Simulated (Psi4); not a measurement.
C4H7FOSi (SMILES F[C@H]1C=C[SiH2]OC1), singlet, at a GFN2-xTB geometry; Psi4 with CAM-B3LYP/STO-3G.

Input for Psi4:
```
memory 2 GB

molecule mol {
0 1
F    -1.003541    0.001003    1.629509
C    -1.371092    0.146457    0.294111
C    -0.738411    1.390407   -0.258327
C     0.574167    1.454915   -0.443435
Si    1.535680   -0.144972   -0.184048
O     0.430748   -1.272507   -0.597274
C    -0.943058   -1.131058   -0.437669
H    -2.465865    0.210258    0.296976
H    -1.405919    2.220485   -0.451525
H     1.014367    2.368481   -0.812821
H     2.571199   -0.360965   -1.183216
H     1.967979   -0.273530    1.206277
H    -1.312108   -1.991076    0.134682
H    -1.412923   -1.137341   -1.429168
}

set {
  basis sto-3g
  reference rks
}

energy('cam-b3lyp')
print_variables()
```

Question: Write the output that Psi4 gives for this input, abridged.

Answer: 
```
   => Loading Basis Set <=

    Name: STO-3G
    Role: ORBITAL
    Keyword: BASIS

         ---------------------------------------------------------
                                   SCF
               by Justin Turney, Rob Parrish, Andy Simmonett
                          and Daniel G. A. Smith
                              RKS Reference
         ---------------------------------------------------------

  ==> Geometry <==

    Molecular point group: c1
    Full point group: C1

    Geometry (in Angstrom), charge = 0, multiplicity = 1:

       Center              X                  Y                   Z               Mass
    ------------   -----------------  -----------------  -----------------  -----------------
         F           -1.003503261337     0.009623064137     1.596842440809    18.998403162730
         C           -1.371054261337     0.155077064137     0.261444440809    12.000000000000
         C           -0.738373261337     1.399027064137    -0.290993559191    12.000000000000
         C            0.574204738663     1.463535064137    -0.476101559191    12.000000000000
         SI           1.535717738663    -0.136351935863    -0.216714559191    27.976926534650
         O            0.430785738663    -1.263886935863    -0.629940559191    15.994914619570
         C           -0.943020261337    -1.122437935863    -0.470335559191    12.000000000000
         H           -2.465827261337     0.218878064137     0.264309440809     1.007825032230
         H           -1.405881261337     2.229105064137    -0.484191559191     1.007825032230
         H            1.014404738663     2.377101064137    -0.845487559191     1.007825032230
         H            2.571236738663    -0.352344935863    -1.215882559191     1.007825032230
         H            1.968016738663    -0.264909935863     1.173610440809     1.007825032230
         H           -1.312070261337    -1.982455935863     0.102015440809     1.007825032230
         H           -1.412885261337    -1.128720935863    -1.461834559191     1.007825032230

  Running in c1 symmetry.

  Rotational constants: A =      0.10718  B =      0.07484  C =      0.06009 [cm^-1]
  Rotational constants: A =   3213.07374  B =   2243.72469  C =   1801.55329 [MHz]
  Nuclear repulsion =  390.308287308255899

  Charge       = 0
  Multiplicity = 1
  Electrons    = 62
  Nalpha       = 31
  Nbeta        = 31

  ==> Algorithm <==

  SCF Algorithm Type is DF.
  DIIS enabled.
  MOM disabled.
  Fractional occupation disabled.
[...]
   @DF-RKS iter   3:  -613.24927992536607   -5.17218e-02   6.39883e-04 DIIS/ADIIS
   @DF-RKS iter   4:  -613.24973674721832   -4.56822e-04   3.21731e-04 DIIS/ADIIS
   @DF-RKS iter   5:  -613.24985805865174   -1.21311e-04   9.13337e-05 DIIS
   @DF-RKS iter   6:  -613.24986931504691   -1.12564e-05   1.03913e-05 DIIS
   @DF-RKS iter   7:  -613.24986951660605   -2.01559e-07   3.35909e-06 DIIS
   @DF-RKS iter   8:  -613.24986954086125   -2.42552e-08   5.22919e-07 DIIS
  Energy and wave function converged.

  ==> Post-Iterations <==

   Electrons on quadrature grid:
      Ntotal   =   62.0000013883 ; deviation = 1.388e-06

    Orbital Energies [Eh]
    ---------------------

    Doubly Occupied:

[...]
      31A     -0.195372

    Virtual:

[...]
    Final Occupation by Irrep:
              A
    DOCC [    31 ]
    NA   [    31 ]
    NB   [    31 ]

  @DF-RKS Final Energy:  -613.24986954086125

   => Energetics <=

    Nuclear Repulsion Energy =            390.3082873082558990
    One-Electron Energy =               -1624.4398532490063189
    Two-Electron Energy =                 668.5350081962039894
    DFT Exchange-Correlation Energy =     -47.6533117963146751
    Empirical Dispersion Energy =           0.0000000000000000
    VV10 Nonlocal Energy =                  0.0000000000000000
    Total Energy =                       -613.2498695408612548

Computation Completed

Properties will be evaluated at   0.000000,   0.000000,   0.000000 [a0]

Properties computed using the SCF density matrix

 Multipole Moments:

 ------------------------------------------------------------------------------------
     Multipole            Electronic (a.u.)      Nuclear  (a.u.)        Total (a.u.)
 ------------------------------------------------------------------------------------

 L = 1.  Multiply by 2.5417464519 to convert [e a0] to [Debye]
 Dipole X            :         -0.0008920            0.0044235            0.0035315
 Dipole Y            :         -0.6857259            1.0099546            0.3242287
 Dipole Z            :          3.6696732           -3.8273089           -0.1576358
 Magnitude           :                                                    0.3605354

 ------------------------------------------------------------------------------------

  Variable Map:
  ----------------------------------------------------------------------------
[...]
  Array Variable Map:
  ----------------------------------------------------------------------------
[...]
[...]
```
